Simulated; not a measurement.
**Cost against result**

Saddle point of C4H9AlCl2O, singlet (CH₃AlCl₂ ([CH3][Al]([Cl])[Cl]) + C₃H₆O (CC(C)=O) → C₄H₉AlCl₂O ([CH3][C]([CH3])([CH3])[O][Al]([Cl])[Cl]); bonds formed: C2–C6; dative contacts that become bonds: Al1–O5; bonds broken: Al1–C2), PBE0-D4/def2-TZVP structure:

```xyz
17
angstrom
Al -1.7600 0.4629 -0.5208
C -0.7034 -1.2874 -0.2364
Cl -2.0603 0.7817 -2.5848
Cl -3.4606 0.3506 0.7089
O -0.4882 1.5263 0.1388
C 0.4033 0.5761 0.2139
C 1.4319 0.5436 -0.8734
C 0.8265 0.1502 1.5807
H -0.9505 -1.6959 0.7436
H 0.2531 -1.6760 -0.5738
H -1.4275 -1.6954 -0.9671
H 0.9662 0.6203 -1.8558
H 2.0491 1.4381 -0.7285
H 2.0735 -0.3345 -0.8199
H 1.3609 -0.7983 1.5754
H -0.0247 0.1103 2.2581
H 1.5108 0.9275 1.9411
```

Barriers are electronic and count from the start structure reached by relaxing down the imaginary mode.

Basis: as named in each row; cores frozen in the correlated methods. B3LYP uses VWN-RPA correlation. Extrapolation: Hartree–Fock as exp(−7.88 √X), correlation as X^−2.97.

Times are rough, for one single point on 4 threads of a shared host (AMD EPYC 7R13), with one NVIDIA H100 (or a share of it) where marked.

The estimate by CCSD(T) at an estimated basis limit (MP2 extrapolated from triple and quadruple zeta, plus CCSD(T) − MP2 in triple zeta) is 23.37 kcal/mol.

```json
{"method": "HF", "basis": "STO-3G", "time (s)": "under 1", "barrier (kcal/mol)": "56.65", "method less estimate": "33.28"}
{"method": "PBE-D4", "basis": "STO-3G", "time (s)": "under 1", "barrier (kcal/mol)": "37.34", "method less estimate": "13.97"}
{"method": "SPW92", "basis": "def2-SVP", "time (s)": "1", "barrier (kcal/mol)": "18.04", "method less estimate": "-5.33"}
{"method": "B3LYP-D4", "basis": "6-31G", "time (s)": "2", "barrier (kcal/mol)": "37.27", "method less estimate": "13.90"}
{"method": "PBE-D4", "basis": "def2-SVP", "time (s)": "2", "barrier (kcal/mol)": "22.21", "method less estimate": "-1.15"}
{"method": "r2SCAN0-D4", "basis": "def2-TZVPP", "time (s)": "2 (H100)", "barrier (kcal/mol)": "21.41", "method less estimate": "-1.96"}
{"method": "BHLYP-D4", "basis": "def2-TZVPP", "time (s)": "2 (H100)", "barrier (kcal/mol)": "26.80", "method less estimate": "3.43"}
{"method": "CAM-B3LYP-D4", "basis": "def2-TZVPP", "time (s)": "2 (H100)", "barrier (kcal/mol)": "26.06", "method less estimate": "2.69"}
{"method": "PBE0-D4", "basis": "def2-SVP", "time (s)": "3", "barrier (kcal/mol)": "24.01", "method less estimate": "0.64"}
{"method": "SPW92", "basis": "def2-TZVPP", "time (s)": "3 (H100)", "barrier (kcal/mol)": "16.58", "method less estimate": "-6.79"}
{"method": "B3LYP-D4", "basis": "def2-TZVPP", "time (s)": "3 (H100)", "barrier (kcal/mol)": "24.86", "method less estimate": "1.50"}
{"method": "PBE-D4", "basis": "def2-TZVPP", "time (s)": "3 (H100)", "barrier (kcal/mol)": "20.49", "method less estimate": "-2.88"}
{"method": "r2SCAN-D4", "basis": "def2-TZVPP", "time (s)": "3 (H100)", "barrier (kcal/mol)": "19.87", "method less estimate": "-3.50"}
{"method": "BLYP-D4", "basis": "def2-TZVPP", "time (s)": "3 (H100)", "barrier (kcal/mol)": "23.68", "method less estimate": "0.31"}
{"method": "PBE0-D4", "basis": "def2-TZVPP", "time (s)": "4 (H100)", "barrier (kcal/mol)": "21.89", "method less estimate": "-1.48"}
{"method": "CCSD(T)", "basis": "def2-SVP", "time (s)": "4 (H100)", "barrier (kcal/mol)": "26.50", "method less estimate": "3.13"}
{"method": "B97M-V", "basis": "def2-TZVPP", "time (s)": "5 (H100)", "barrier (kcal/mol)": "22.85", "method less estimate": "-0.51"}
{"method": "wB97X-V", "basis": "def2-TZVPP", "time (s)": "6 (H100)", "barrier (kcal/mol)": "24.32", "method less estimate": "0.96"}
{"method": "PBE-QIDH", "basis": "def2-TZVPP", "time (s)": "6 (H100)", "barrier (kcal/mol)": "22.37", "method less estimate": "-0.99"}
{"method": "B2PLYP", "basis": "def2-TZVPP", "time (s)": "6 (H100)", "barrier (kcal/mol)": "25.22", "method less estimate": "1.86"}
{"method": "RPA on PBE", "basis": "def2-TZVPP", "time (s)": "6 (H100)", "barrier (kcal/mol)": "21.74", "method less estimate": "-1.63"}
{"method": "wB97M-V", "basis": "def2-TZVPP", "time (s)": "6 (H100)", "barrier (kcal/mol)": "23.69", "method less estimate": "0.32"}
{"method": "MP2", "basis": "def2-QZVPP", "time (s)": "7 (H100)", "barrier (kcal/mol)": "22.31", "method less estimate": "-1.06"}
{"method": "wB97M-V", "basis": "def2-SVP", "time (s)": "8", "barrier (kcal/mol)": "25.78", "method less estimate": "2.41"}
{"method": "CCSD(T)", "basis": "def2-TZVPP", "time (s)": "33 (H100)", "barrier (kcal/mol)": "23.12", "method less estimate": "-0.25"}
```

All methods are single points on the PBE0-D4 structures.

The T1 diagnostic stays at or below 0.013.

Labels in which every atom is bracketed show which atoms are joined, not bond orders.
